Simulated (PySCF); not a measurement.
Isomers of C4H12FNSi2, mass 149.049 u with the commonest isotopes. Computed with PBE0/pcSseg-1 in PySCF (dipole) on a GFN2-xTB geometry, gas phase. One conformer each, none proved a minimum here; rigid rotors.

Question: Order these by radius of gyration √(Σ m r²/M), smallest first.
A. `[F:1][SiH2:2][N:3]([CH2:4][SiH3:5])[CH:6]1[CH2:7][CH2:8]1` with F1–Si2–N3–C4 22°, Si2–N3–C4–Si5 94°, Si2–N3–C6–C7 -70°
B. `[CH3:1][Si@@H:2]([NH:3][SiH3:4])[C:5]1([F:6])[CH2:7][CH2:8]1` with C1–Si2–N3–Si4 -56°, C1–Si2–C5–F6 -87°
C. `[NH2:1][SiH2:2][C@@H:3]1[SiH2:4][CH2:5][CH2:6][C@H:7]1[F:8]` with H–N1–Si2–C3 45° and -177°, N1–Si2–C3–Si4 169°, Si2–C3–Si4–C5 -108°, C3–Si4–C5–C6 11°, Si4–C5–C6–C7 -34°, C5–C6–C7–F8 -70°
D. `[CH3:1][NH:2][Si@@H:3]1[CH2:4][CH2:5][C@H:6]([F:7])[SiH2:8]1` with C1–N2–Si3–C4 66°, N2–Si3–C4–C5 -147°, Si3–C4–C5–C6 49°, C4–C5–C6–F7 66°, C5–C6–Si8–Si3 29°
E. `[F:1][CH2:2][Si@:3]1([CH2:4][SiH3:5])[CH2:6][CH2:7][NH:8]1` with F1–C2–Si3–C4 23°, C2–Si3–C4–Si5 64°, C2–Si3–C6–C7 -113°, Si3–C6–C7–N8 8°, C6–C7–N8–Si3 -10°, C2–Si3–N8–C7 124°

Answer: D (2.073 Å), C (2.108 Å), A (2.166 Å), E (2.211 Å), B (2.322 Å).

Question: Order these by out-of-plane moment Σ m c² = (Ia + Ib − Ic)/2, largest first.
A. `[NH2:1][SiH2:2][C@@H:3]1[SiH2:4][CH2:5][CH2:6][C@H:7]1[F:8]` with H–N1–Si2–C3 45° and -177°, N1–Si2–C3–Si4 169°, Si2–C3–Si4–C5 -108°, C3–Si4–C5–C6 11°, Si4–C5–C6–C7 -34°, C5–C6–C7–F8 -70°
B. `[F:1][CH2:2][Si@:3]1([CH2:4][SiH3:5])[CH2:6][CH2:7][NH:8]1` with F1–C2–Si3–C4 23°, C2–Si3–C4–Si5 64°, C2–Si3–C6–C7 -113°, Si3–C6–C7–N8 8°, C6–C7–N8–Si3 -10°, C2–Si3–N8–C7 124°
C. `[CH3:1][NH:2][Si@@H:3]1[CH2:4][CH2:5][C@H:6]([F:7])[SiH2:8]1` with C1–N2–Si3–C4 66°, N2–Si3–C4–C5 -147°, Si3–C4–C5–C6 49°, C4–C5–C6–F7 66°, C5–C6–Si8–Si3 29°
D. `[CH3:1][Si@@H:2]([NH:3][SiH3:4])[C:5]1([F:6])[CH2:7][CH2:8]1` with C1–Si2–N3–Si4 -56°, C1–Si2–C5–F6 -87°
E. `[CH2:1]=[N:2][C:3]([SiH3:4])([SiH3:5])[CH2:6][CH2:7][F:8]` with C1–N2–C3–Si4 132°, N2–C3–C6–C7 72°, C3–C6–C7–F8 -174°
F. `[F:1][SiH2:2][N:3]([CH2:4][SiH3:5])[CH:6]1[CH2:7][CH2:8]1` with F1–Si2–N3–C4 22°, Si2–N3–C4–Si5 94°, Si2–N3–C6–C7 -70°

Answer: E (137.33 u·Å²), C (127.97 u·Å²), A (72.59 u·Å²), B (63.21 u·Å²), D (60.30 u·Å²), F (44.86 u·Å²).

Question: Order these by dipole moment, smallest first.
A. `[CH3:1][Si@@H:2]([NH:3][SiH3:4])[C:5]1([F:6])[CH2:7][CH2:8]1` with C1–Si2–N3–Si4 -56°, C1–Si2–C5–F6 -87°
B. `[CH2:1]=[N:2][C:3]([SiH3:4])([SiH3:5])[CH2:6][CH2:7][F:8]` with C1–N2–C3–Si4 132°, N2–C3–C6–C7 72°, C3–C6–C7–F8 -174°
C. `[CH3:1][NH:2][Si@@H:3]1[CH2:4][CH2:5][C@H:6]([F:7])[SiH2:8]1` with C1–N2–Si3–C4 66°, N2–Si3–C4–C5 -147°, Si3–C4–C5–C6 49°, C4–C5–C6–F7 66°, C5–C6–Si8–Si3 29°
D. `[NH2:1][SiH2:2][C@@H:3]1[SiH2:4][CH2:5][CH2:6][C@H:7]1[F:8]` with H–N1–Si2–C3 45° and -177°, N1–Si2–C3–Si4 169°, Si2–C3–Si4–C5 -108°, C3–Si4–C5–C6 11°, Si4–C5–C6–C7 -34°, C5–C6–C7–F8 -70°
E. `[F:1][SiH2:2][N:3]([CH2:4][SiH3:5])[CH:6]1[CH2:7][CH2:8]1` with F1–Si2–N3–C4 22°, Si2–N3–C4–Si5 94°, Si2–N3–C6–C7 -70°

Answer: B (0.58 D), A (0.91 D), C (1.53 D), D (1.90 D), E (2.17 D).

```
                       SMILES  point group  Ia (u·Å²)  Ib (u·Å²)  Ic (u·Å²)      κ  μa (D)  μb (D)  μc (D)
       F[SiH2]N(C[SiH3])C1CC1           C1     357.89     386.22     654.39   0.68    1.35    1.66    0.30
N[SiH2][C@@H]1[SiH2]CC[C@H]1F           C1     254.49     480.42     589.73  -0.65    1.81    0.27    0.50
        FC[Si@]1(C[SiH3])CCN1           C1     286.56     505.43     665.57  -0.52    1.47    1.06    0.23
    C[Si@@H](N[SiH3])C1(F)CC1           C1     199.14     664.49     743.04  -0.91    0.45    0.63    0.48
  CN[Si@@H]1CC[C@H](F)[SiH2]1           C1     264.74     503.64     512.43  -0.96    1.06    0.03    1.09
      C=NC([SiH3])([SiH3])CCF           C1     312.07     558.67     596.07  -0.85    0.47    0.21    0.27
```

Run times: 6 timed runs behind this (PBE0/pcSseg-1 NMR shielding; inputs of 20 atoms) took 52 s to 2.1 min of wall time each (median 68 s), on one thread of various Arm Neoverse and Intel Xeon processors (where recorded). Some hosts were shared, so the times are rough.
